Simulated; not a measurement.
Reactions of `[NH2][Mo](=[O])([F])=[S]`.

Isolated molecules relaxed with PBE0-D4/def2-TZVP; ΔE leaves out vibrations. CCSD(T)/CBS adds triple-zeta CCSD(T) − MP2 to the extrapolated MP2 energy (def2 sets, frozen cores). This one scheme is used for every species. DFT in def2-TZVPP. def2 core potentials past Kr. For Mo outer-core shells are correlated without core-valence functions, which leaves a few kJ/mol of doubt a bond. Each species was taken in one conformer, which may not be the lowest.

```json
{"reaction": "`[NH2][Mo](=[O])([F])=[S]` + `O[SiH](S)S` → `[NH2][Mo](=[O])([OH])=[S]` + `F[SiH](S)S`", "CCSD(T)/CBS(def2) (eV)": "?"}
{"reaction": "`[NH2][Mo](=[O])([F])=[S]` + H–F → `[O]=[Mo]([F])([F])=[S]` + NH₃", "CCSD(T)/CBS(def2) (eV)": "-0.27"}
{"reaction": "`[NH2][Mo](=[O])([F])=[S]` + `C=C(C)S[SiH3]` → `[CH3][Mo](=[O])([F])=[S]` + `C=C(N)S[SiH3]`", "CCSD(T)/CBS(def2) (eV)": "?"}
{"reaction": "`[NH2][Mo](=[O])([F])=[S]` + `NC(=O)[SiH2]Cl` → `[NH2][Mo](=[O])(=[S])[Cl]` + `NC(=O)[SiH2]F`", "CCSD(T)/CBS(def2) (eV)": "-0.55"}
{"reaction": "`[NH2][Mo](=[O])([F])=[S]` + `CC(F)BF` → `[O]=[Mo]([F])([F])=[S]` + `CC(N)BF`", "CCSD(T)/CBS(def2) (eV)": "?"}
{"reaction": "`[NH2][Mo](=[O])([F])=[S]` + H₂O → `[O]=[Mo]([OH])([F])=[S]` + NH₃", "CCSD(T)/CBS(def2) (eV)": "-0.09"}
{"reaction": "`[NH2][Mo](=[O])([F])=[S]` + H₂O → `[NH2][Mo](=[O])([OH])=[S]` + H–F", "CCSD(T)/CBS(def2) (eV)": "0.27"}
{"reaction": "`[NH2][Mo](=[O])([F])=[S]` + HCl → `[NH2][Mo](=[O])(=[S])[Cl]` + H–F", "CCSD(T)/CBS(def2) (eV)": "-0.23"}
{"reaction": "`[NH2][Mo](=[O])([F])=[S]` + `CBBC` → `[CH3][Mo]([NH2])(=[O])=[S]` + `CBBF`", "CCSD(T)/CBS(def2) (eV)": "-0.12"}
{"reaction": "`[NH2][Mo](=[O])([F])=[S]` + CH₄ → `[CH3][Mo](=[O])([F])=[S]` + NH₃", "CCSD(T)/CBS(def2) (eV)": "0.83"}
```

**Question.** Fill in the missing values. (Estimate.)

**Answer.** Computed: `[NH2][Mo](=[O])([F])=[S]` + `O[SiH](S)S` → `[NH2][Mo](=[O])([OH])=[S]` + `F[SiH](S)S`: -0.11 eV; `[NH2][Mo](=[O])([F])=[S]` + `C=C(C)S[SiH3]` → `[CH3][Mo](=[O])([F])=[S]` + `C=C(N)S[SiH3]`: +0.90 eV; `[NH2][Mo](=[O])([F])=[S]` + `CC(F)BF` → `[O]=[Mo]([F])([F])=[S]` + `CC(N)BF`: -0.40 eV.

Largest T1 diagnostic: 0.025, for `[CH3][Mo](=[O])([F])=[S]`, so its coupled-cluster energy is less sure.

Wall-clock times of runs on species here (2 to 13 atoms): PBE0-D4/def2-TZVPP single point (22 runs), 0.15 to 6 s each on 2 to 4 threads; PBE0-D4/def2-TZVP relaxation (22 runs), 0.65 s to 1.7 min each on 2 to 4 threads, plus one NVIDIA H100 GPU for one of the runs; PBE0-D4/def2-TZVP vibrational analysis (18 runs), 0.8 s to 3.2 min each on 2 to 4 threads, plus one NVIDIA H100 GPU for one of the runs; CCSD(T)/def2-TZVPP single point (22 runs), 0.25 s to 7 min each on 2 to 4 threads, plus one NVIDIA H100 GPU for one of the runs. They ran on various AMD EPYC, Arm Neoverse and Intel Xeon processors (where recorded). Some hosts and some GPUs were shared with other jobs. The program was a development build.
